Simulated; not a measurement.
Reactions of H5NOSiSn, SMILES `[NH2][Sn][O][SiH3]`.

Isolated molecules relaxed with PBE0-D4/def2-TZVP; ΔE leaves out vibrations. CCSD(T)/CBS adds triple-zeta CCSD(T) − MP2 to the extrapolated MP2 energy (def2 sets, frozen cores). This one scheme is used for every species, atoms too. Functionals use def2-TZVPP. No spin–orbit coupling; open shells (•) take unrestricted orbitals. Spin–orbit coupling would lower the free atoms: a little for O, Si; strongly for Sn. def2 core potentials past Kr. For Sn outer-core shells are correlated without core-valence functions, so the limit isn't a true one: a few kJ/mol of doubt a bond, and 10 to 20 or more in all where bonds break to atoms. One conformer a species, not always the lowest.

| reaction | ωB97M-V (kJ/mol) | CCSD/CBS(def2) (kJ/mol) | CCSD(T)/CBS(def2) (kJ/mol) |
| --- | --- | --- | --- |
| `[NH2][Sn][O][SiH3]` + HCl → `[SiH3][O][Sn][Cl]` + NH₃ | -99 | -99 | -97 |
| `[NH2][Sn][O][SiH3]` + NH₃ → `[NH2][Sn][NH2]` + `O[SiH3]` | 56 | 59 | 60 |
| `[NH2][Sn][O][SiH3]` + `CSC` → `C[S][Sn][NH2]` + `CO[SiH3]` | 47 | 50 | 49 |
| `[NH2][Sn][O][SiH3]` + `C=C([SiH3])[SiH3]` → `C=C([SiH3])[SiH2][SiH3]` + `[NH2][Sn][OH]` | 109 | 112 | 108 |
| `[NH2][Sn][O][SiH3]` → 5 H• + N• + O• + Si• + Sn• | 2930 | 2904 | 2953 |
| `[NH2][Sn][O][SiH3]` + `C[NH][AlH][F]` → `[F][AlH][NH][SiH3]` + `C[O][Sn][NH2]` | 66 | 70 | 68 |
| `[NH2][Sn][O][SiH3]` + `C=C[SiH](F)OC` → `C=C[SiH](F)O[SiH3]` + `C[O][Sn][NH2]` | 6 | 4 | 4 |
| `[NH2][Sn][O][SiH3]` + H–F → `[F][Sn][O][SiH3]` + NH₃ | -75 | -70 | -68 |
| `[NH2][Sn][O][SiH3]` + `[SiH3]N[SiH3]` → `[NH2][Sn][N]([SiH3])[SiH3]` + `O[SiH3]` | 34 | 33 | 29 |
| `[NH2][Sn][O][SiH3]` + `O[SiH3]` → `[SiH3][O][Sn][O][SiH3]` + NH₃ | -51 | -54 | -54 |

Largest T1 diagnostic: 0.017, for `C[O][Sn][NH2]`.

Wall times of runs on species here (2 to 15 atoms): PBE0-D4/def2-TZVPP single point (22 runs), 0.15 to 8.5 s each on 2 to 4 threads, plus one NVIDIA H100 GPU for 5 of the runs; PBE0-D4/def2-TZVP vibrational analysis (17 runs), 1.2 s to 2.9 min each on 2 to 4 threads, plus one NVIDIA H100 GPU for 2 of the runs. They ran on various AMD EPYC and Arm Neoverse processors (where recorded). Some hosts and some GPUs were shared, and the program was a development build.
